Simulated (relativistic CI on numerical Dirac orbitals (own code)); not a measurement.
# Calculated levels, Ra10+

Method of calculation: Dirac-Coulomb-Breit CI, orbitals from a KLI potential per configuration, a model potential for QED, unscaled Slater integrals (own radial code, finite nucleus).

Configurations in the expansion (outside the closed core [Kr] 4d10 4f14 5s2): 5p⁶5d¹⁰, 5p⁶5d⁹6s, 5p⁶5d⁹5f, 5p⁶5d⁹6p, 5p⁶5d⁹5g, 5p⁶5d⁹6d, 5p⁵5d¹⁰5f, 5p⁶5d⁹7s, 5p⁶5d⁹7p, 5p⁶5d⁹6f. Double excitations out of closed p, d and f shells are left out; levels of such configurations are missing from the list, as are those of other unlisted configurations, and high levels can miss mixing partners.

```
No.  Configuration  Term  J  E (cm⁻¹)    %  Lifetime (s)         jj configuration (%)
  1        5p⁶5d¹⁰    ¹S  0         0  100                               closed (100)
  2       5p⁶5d⁹6s    ³D  3    384766  100                           5d5/2^5 6s (100)
  3       5p⁶5d⁹6s    ³D  2    391120   52      4.33e-06              5d5/2^5 6s (98)
  4       5p⁶5d⁹6s    ³D  1    431561  100      7.17e-04     5d3/2^3 5d5/2^6 6s (100)
  5       5p⁶5d⁹6s    ¹D  2    436599   52      2.64e-06      5d3/2^3 5d5/2^6 6s (98)
  6       5p⁶5d⁹6p   ³P°  2    533081   60      2.00e-10           5d5/2^5 6p1/2 (98)
  7       5p⁶5d⁹6p   ³F°  3    536602   48      1.99e-10           5d5/2^5 6p1/2 (99)
  8       5p⁶5d⁹6p   ³F°  2    580289   81      1.96e-10   5d3/2^3 5d5/2^6 6p1/2 (98)
  9       5p⁶5d⁹6p   ³D°  1    587273   46      3.93e-11   5d3/2^3 5d5/2^6 6p1/2 (95)
 10       5p⁶5d⁹6p   ³F°  4    609799   99      5.73e-11           5d5/2^5 6p3/2 (99)
 11       5p⁶5d⁹6p   ¹D°  2    615480   55      5.85e-11           5d5/2^5 6p3/2 (97)
 12       5p⁶5d⁹6p   ¹P°  1    616102   67      1.10e-11           5d5/2^5 6p3/2 (93)
 13       5p⁶5d⁹6p   ³D°  3    621052   73      5.29e-11          5d5/2^5 6p3/2 (100)
 14       5p⁶5d⁹5f   ³P°  0    645395   51      1.31e-10           5d5/2^5 5f5/2 (51)
 15       5p⁶5d⁹6p   ³P°  0    654691   51      1.13e-10   5d3/2^3 5d5/2^6 6p3/2 (51)
 16       5p⁶5d⁹5f   ³P°  1    655607   83      1.25e-10           5d5/2^5 5f5/2 (70)
 17       5p⁶5d⁹6p   ³F°  3    659927   49      5.87e-11   5d3/2^3 5d5/2^6 6p3/2 (98)
 18       5p⁶5d⁹6p   ³D°  1    661497   46      3.51e-11   5d3/2^3 5d5/2^6 6p3/2 (89)
 19       5p⁶5d⁹5f   ³P°  2    665620   36      1.22e-10   5d3/2^3 5d5/2^6 6p3/2 (43)
 20       5p⁶5d⁹6p   ³D°  2    666849   32      9.55e-11   5d3/2^3 5d5/2^6 6p3/2 (55)
 21       5p⁶5d⁹5f   ³H°  6    670747  100      9.07e-03          5d5/2^5 5f7/2 (100)
 22       5p⁶5d⁹5f   ³H°  5    672193   63      2.16e-04           5d5/2^5 5f5/2 (98)
 23       5p⁶5d⁹5f   ¹D°  2    679836   40      3.92e-09           5d5/2^5 5f5/2 (66)
 24       5p⁶5d⁹5f   ³F°  3    680664   51      3.06e-09           5d5/2^5 5f5/2 (72)
 25       5p⁶5d⁹5f   ³F°  4    683562   44      1.01e-08           5d5/2^5 5f5/2 (77)
 26       5p⁶5d⁹5f   ¹G°  4    686186   42      1.20e-08           5d5/2^5 5f7/2 (77)
 27       5p⁶5d⁹5f   ³G°  5    690706   76      3.34e-03           5d5/2^5 5f7/2 (99)
 28       5p⁶5d⁹5f   ¹F°  3    695257   38      2.30e-08           5d5/2^5 5f7/2 (69)
 29       5p⁶5d⁹5f   ³D°  1    699867   89      3.75e-11   5d3/2^3 5d5/2^6 5f5/2 (43)
 30       5p⁶5d⁹5f   ¹D°  2    715753   34      1.04e-08   5d3/2^3 5d5/2^6 5f7/2 (76)
 31       5p⁶5d⁹5f   ³H°  4    717456   69      1.19e-04   5d3/2^3 5d5/2^6 5f5/2 (92)
 32       5p⁶5d⁹5f   ³F°  2    725567   60      1.02e-08   5d3/2^3 5d5/2^6 5f5/2 (84)
 33       5p⁶5d⁹5f   ¹H°  5    726068   44      4.42e-04   5d3/2^3 5d5/2^6 5f7/2 (97)
 34       5p⁶5d⁹5f   ³G°  3    732821   46      1.39e-08   5d3/2^3 5d5/2^6 5f7/2 (74)
 35       5p⁶5d⁹5f   ³G°  4    736962   47      5.80e-08   5d3/2^3 5d5/2^6 5f7/2 (96)
 36       5p⁶5d⁹5f   ¹F°  3    740761   59      3.30e-08   5d3/2^3 5d5/2^6 5f5/2 (74)
 37       5p⁶5d⁹6d    ³S  1    817165   60      2.11e-11           5d5/2^5 6d3/2 (88)
 38       5p⁶5d⁹6d    ³G  4    824246   53      2.09e-11           5d5/2^5 6d3/2 (99)
 39       5p⁶5d⁹6d    ³D  2    826723   48      2.07e-11           5d5/2^5 6d3/2 (96)
 40       5p⁶5d⁹6d    ³F  3    830137   46      2.08e-11           5d5/2^5 6d3/2 (98)
 41       5p⁶5d⁹6d    ¹P  1    833976   56      3.11e-11           5d5/2^5 6d5/2 (89)
 42       5p⁶5d⁹6d    ³G  5    834822  100      3.08e-11          5d5/2^5 6d5/2 (100)
 43       5p⁶5d⁹6d    ³D  3    840877   55      3.10e-11           5d5/2^5 6d5/2 (98)
 44       5p⁶5d⁹6d    ¹D  2    841335   50      3.11e-11           5d5/2^5 6d5/2 (95)
 45       5p⁶5d⁹6d    ³F  4    843289   82      3.13e-11           5d5/2^5 6d5/2 (99)
 46       5p⁶5d⁹6d    ³P  0    852310   93      2.53e-11           5d5/2^5 6d5/2 (66)
 47       5p⁶5d⁹5f   ¹P°  1    856595   90      4.59e-13   5d3/2^3 5d5/2^6 5f5/2 (48)
 48       5p⁶5d⁹6d    ¹P  1    870616   43      2.16e-11   5d3/2^3 5d5/2^6 6d3/2 (92)
 49       5p⁶5d⁹6d    ³G  3    871019   82      2.06e-11   5d3/2^3 5d5/2^6 6d3/2 (98)
 50       5p⁶5d⁹6d    ³F  2    878865   60      2.12e-11   5d3/2^3 5d5/2^6 6d3/2 (99)
 51       5p⁶5d⁹6d    ³P  1    880608   50      2.95e-11   5d3/2^3 5d5/2^6 6d5/2 (91)
 52       5p⁶5d⁹6d    ³G  4    884194   46      3.13e-11  5d3/2^3 5d5/2^6 6d5/2 (100)
 53       5p⁶5d⁹6d    ³D  2    886908   48      3.10e-11   5d3/2^3 5d5/2^6 6d5/2 (99)
 54       5p⁶5d⁹6d    ³F  3    890002   52      3.12e-11   5d3/2^3 5d5/2^6 6d5/2 (99)
 55       5p⁶5d⁹6d    ¹S  0    919527   93      1.70e-11   5d3/2^3 5d5/2^6 6d3/2 (66)
 56       5p⁶5d⁹7s    ³D  3    934065  100      1.79e-11             5d5/2^5 7s (100)
 57       5p⁶5d⁹7s    ¹D  2    935585   57      1.82e-11             5d5/2^5 7s (100)
 58       5p⁶5d⁹7s    ³D  1    981188  100      1.80e-11     5d3/2^3 5d5/2^6 7s (100)
 59       5p⁶5d⁹7s    ³D  2    982220   57      1.81e-11     5d3/2^3 5d5/2^6 7s (100)
 60       5p⁶5d⁹7p   ³P°  2    999152   58      5.26e-11           5d5/2^5 7p1/2 (99)
 61       5p⁶5d⁹7p   ³F°  3   1000171   47      5.36e-11          5d5/2^5 7p1/2 (100)
 62       5p⁶5d⁹7p   ³F°  4   1032025  100      5.60e-11          5d5/2^5 7p3/2 (100)
 63       5p⁶5d⁹7p   ¹P°  1   1033671   48      1.21e-11           5d5/2^5 7p3/2 (98)
 64       5p⁶5d⁹7p   ¹D°  2   1033938   42      5.72e-11           5d5/2^5 7p3/2 (97)
 65       5p⁶5d⁹7p   ³D°  3   1036518   74      5.57e-11          5d5/2^5 7p3/2 (100)
 66       5p⁶5d⁹7p   ³F°  2   1046742   72      5.31e-11   5d3/2^3 5d5/2^6 7p1/2 (98)
 67       5p⁶5d⁹7p   ¹P°  1   1049124   44      1.27e-11   5d3/2^3 5d5/2^6 7p1/2 (97)
 68       5p⁶5d⁹6f   ³P°  0   1064231  100      2.31e-11          5d5/2^5 6f5/2 (100)
 69       5p⁶5d⁹6f   ³P°  1   1066606   77      2.31e-11           5d5/2^5 6f5/2 (89)
 70       5p⁶5d⁹6f   ³D°  2   1070053   48      2.45e-11           5d5/2^5 6f5/2 (55)
```

Energies count from the lowest computed level; ° marks odd parity; lifetimes are radiative, by E1, M1, E2, M2, E3 decay to levels of this space only; some are left blank where a channel outside the calculation adds to the decay or the decay crosses a small, uncertain gap. Filled j subshells are mostly left out of the jj labels.

The mean weight of the leading LS term, summed over parents, in these 70 levels is 63 %, and that of the leading jj configuration (from the same eigenvectors) 88 %, so jj coupling describes them better and the LS labels are nominal.

At this charge transitions that keep the count of f electrons are usually good to a few per cent. Levels and lines within the n = 5 or 6 shells can be off by up to 10 % or somewhat more, and those that change n by about 2 %, since core polarisation is missing. Levels that differ in their count of f electrons can be misplaced by several ten thousand cm⁻¹, since the correlation energy of f electrons is missing or only estimated; rates across such gaps can be off by orders of magnitude.

LS names give the leading component of a level, which can be under half, so a name can repeat, a term be missing and a line seem to break the LS rules.

Cost: the run behind this took 1.2 s of wall time on one thread of Arm Neoverse V1. The host was shared with other jobs.
